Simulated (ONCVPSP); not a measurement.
**Plane-wave convergence, ONCV potential for lawrencium (Lr)**

* Element: Lr (Z = 103)
* Generator: ONCVPSP 4.0.1
* Type: optimised norm-conserving Vanderbilt (ONCV)
* Functional: Wu-Cohen
* Relativity: scalar-relativistic
* Frozen core: [Rn]
* Valence charge: 17
* Reference configuration: 5f13.5 6d0.5 7s2 7p1
* Partial waves: 7s: rc 2.30 bohr, ncon 3, nbas 7, qcut 2.2 1/bohr, 2 projectors, debl 0.6 Ha; 7p: rc 3.70 bohr, ncon 4, nbas 8, qcut 2.2 1/bohr, 2 projectors, debl 1.9 Ha; 6d: rc 2.45 bohr, ncon 4, nbas 8, qcut 3.7 1/bohr, 2 projectors, debl 2 Ha; 5f: rc 1.10 bohr, ncon 4, nbas 9, qcut 17.5 1/bohr, 2 projectors, debl 3.4 Ha
* Local potential: polynomial inside 1.00 bohr (lpopt 5, dvloc0 2 Ha)
* Core correction: Teter function, fcfact 2.5, rcfact 1.05

Task: For each optimised wave give the share of its norm inside rc, the residual kinetic energy above qcut (Ha) and the cutoffs (Ha) for errors of 10, 1, 0.1 and 0.01 mHa per electron.

Result:

```json
{"wave": "7s", "norm inside rc": "0.186", "residual KE": "3.0e-03", "10 mHa": "1.8", "1 mHa": "3.7", "0.1 mHa": "12.0", "0.01 mHa": "27.0"}
{"wave": "s projector 2", "norm inside rc": "0.143", "residual KE": "9.9e-03", "10 mHa": "2.7", "1 mHa": "19.3", "0.1 mHa": "37.6", "0.01 mHa": "73.2"}
{"wave": "7p", "norm inside rc": "0.258", "residual KE": "9.4e-05", "10 mHa": "0.4", "1 mHa": "1.5", "0.1 mHa": "2.6", "0.01 mHa": "7.6"}
{"wave": "p projector 2", "norm inside rc": "0.200", "residual KE": "1.1e-01", "10 mHa": "5.4", "1 mHa": "16.6", "0.1 mHa": "19.6", "0.01 mHa": "24.1"}
{"wave": "6d", "norm inside rc": "0.502", "residual KE": "1.4e-03", "10 mHa": "5.2", "1 mHa": "7.3", "0.1 mHa": "26.3", "0.01 mHa": "38.1"}
{"wave": "d projector 2", "norm inside rc": "0.163", "residual KE": "7.3e-03", "10 mHa": "6.5", "1 mHa": "9.2", "0.1 mHa": "17.6", "0.01 mHa": "34.7"}
{"wave": "5f", "norm inside rc": "0.692", "residual KE": "3.0e-08", "10 mHa": "84.2", "1 mHa": "102.0", "0.1 mHa": "116.9", "0.01 mHa": "129.1"}
{"wave": "f projector 2", "norm inside rc": "0.048", "residual KE": "1.3e-08", "10 mHa": "71.5", "1 mHa": "92.5", "0.1 mHa": "110.4", "0.01 mHa": "124.7"}
```

The occupied waves need 102 Ha and 117 Ha for 1 and 0.1 mHa. Note: ghosts flagged at negative energy: s at -362.3 eV, s at -44.6 eV, p at -236.9 eV; GHOST(+) flagged for p at 28.2 eV, d at 167.1 eV. A true bound ghost makes a file unfit for plane-wave use.

The ONCVPSP run behind this took 9 s on one thread (processor not recorded).
